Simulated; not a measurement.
Results of a calculation; reference values are marked as such.
Species: Pt. Configuration: [Kr] 4d10 4f14 5s2 5p5 5d9 6s1 6d1 (not the ground configuration). Level of theory: Dirac Kohn-Sham, BLYP, spin-unpolarised, spherical densities, finite nucleus; open shells fill j = l - 1/2 first; Fermi nuclear charge, rms radius 5.427 fm (a radial shooting solver on a logarithmic mesh with Libxc functionals).

Normalised radial functions P(r) = r R(r) (large component), r in bohr:

```
   r/bohr * 5p1/2, o 5p3/2, + 5d3/2 (the largest magnitude, 1.16, reaches the edge; | marks zero, & curves that meet)
0.0006412                             &
0.0009044                             &
 0.001286                             &
 0.001814                             &
 0.002559                             &*
 0.003609                             &*
 0.005132                             +&
 0.007239                             +o*
  0.01021                             + o*
   0.0144                             +  o*
  0.02048                             |+   o*
  0.02889                             |+    o*
  0.04075                             | +   *o
  0.05795                             |  *&
  0.08174                         *  o|     +
   0.1153                    *o       |      +
   0.1626                     o*      |  +
   0.2313                         +   | o   *
   0.3262                   +         |            o *
   0.4601                      +      |    *  o
   0.6491            *     o          |    +
   0.9229  * o                        |                +
    1.302        o *                  |                   +
    1.836                   o  *      |               +
     2.59                           & |       +
    3.683                             &  +
    5.195                             &+
    7.329                             &
    10.42                             &
     14.7                             &
    20.73                             &
    29.25                             &
```

5p1/2: eigenvalue -76.474 eV, 3 radial nodes at r = 0.0681, 0.202, 0.497 bohr, <r> = 1.03 bohr, 90 % of the charge inside 1.49 bohr. 5p3/2: eigenvalue -61.212 eV, 3 radial nodes at r = 0.0764, 0.219, 0.538 bohr, <r> = 1.12 bohr, 90 % of the charge inside 1.63 bohr. 5d3/2: eigenvalue -14.967 eV, 2 radial nodes at r = 0.193, 0.565 bohr, <r> = 1.54 bohr, 90 % of the charge inside 2.38 bohr.

The run behind this took 0.21 s of wall time on one thread (processor not recorded).
